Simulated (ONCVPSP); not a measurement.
Pseudopotentials across the periodic table

Generated with ld1.x 7.5 (TM, RRKJ, ultrasoft, PAW), atompaw 4.2 or ONCVPSP 4.0.1. The cutoff is in Ry: for ld1.x and atompaw files where the sum of valence levels is converged to 10 mRy in a Bessel basis, for ONCV files where the hardest occupied wave has 1 mHa per electron of residual kinetic energy. The error is the largest all-electron minus pseudo excitation energy over each file’s own test configurations (ionisations up to +4, promotions, holes and added fractions of an electron), all of which were solved. The labels leave out finer settings (local radius, basis sizes, second energies), which also bear on the numbers. Spin-polarised tests are not counted. The rows are a selection from randomly drawn settings: files with unsolved tests, undetermined cutoffs or missed reference levels are left out.

A true bound ghost makes a file unfit for plane-wave use even where its test errors are small: the radial tests pick states by their node count and pass the ghost by.

| element | potential | cutoff (Ry) | largest error (meV) | bound ghosts |
| --- | --- | --- | --- | --- |
| N | ONCV, PW91, non-relativistic, rc 0.80/2.30 (sp), local smoothed, core correction yes, reference 2s2 2p1.5, qcut 9.6/6.4, projectors 1/3 | 64 | +2620 | none |
| S | ONCV, PBE, non-relativistic, rc 1.15/1.55 (sp), local smoothed, core correction yes, reference 3s2 3p4, qcut 5.9/4.2, projectors 3/2 | 224 | +37 | s |
| Cs | ONCV, PBE, fully relativistic, rc 2.85/2.80/2.80 (spd), local smoothed, core correction yes, reference 5s2 5p6 6s1, qcut 3.9/5/3.2, projectors 3/2/3 | 11 | -8.7 | none |
| Ir | ONCV, revPBE, non-relativistic, rc 2.20/2.30/2.05/2.35 (spdf), local smoothed, core correction yes, reference 5p6 5d7 6s1.5 6p0.5, qcut 2.9/7.3/7.2/4.6, projectors 2/2/2/1 | 35 | -36 | none |
| Pu | ONCV, LDA (Perdew-Zunger), scalar-relativistic, rc 2.60/2.35/2.20/1.35 (spdf), local smoothed, core correction yes, reference 5f6 6s2 6p6 7s1.5 7p0.5, qcut 4.8/4.8/3.7/11.7, projectors 2/2/2/2 | 105 | -11 | s, p |
| Am | ONCV, PBE, fully relativistic, rc 2.30/1.65/1.85 (spd), local smoothed, core correction no, reference 6s2 6p6 7s2, qcut 4.6/4.5/4.3, projectors 2/2/2 | 94 | -69 | none |

Task: Fill in the row for Rh: ONCV, LDA (Perdew-Wang 92), scalar-relativistic, rc 1.70/1.80/1.70 (spd), local d, core correction yes, reference 4s2 4p6 4d8 5s1, qcut 5.7/7.9/10.7, projectors 2/2/0.

Result: cutoff 59 Ry, largest error -2.5 meV, bound ghosts: none.

Task: Fill in the row for Cl: ONCV, PBE, scalar-relativistic, rc 1.15/1.55 (sp), local smoothed, core correction yes, reference 3s2 3p5, qcut 6.2/6.4, projectors 2/1.

Result: cutoff 200 Ry, largest error +16 meV, bound ghosts: s.

Run times: 8 timed runs behind this took 2 to 9.6 s of wall time each (median 4 s), on one thread (processor not recorded).
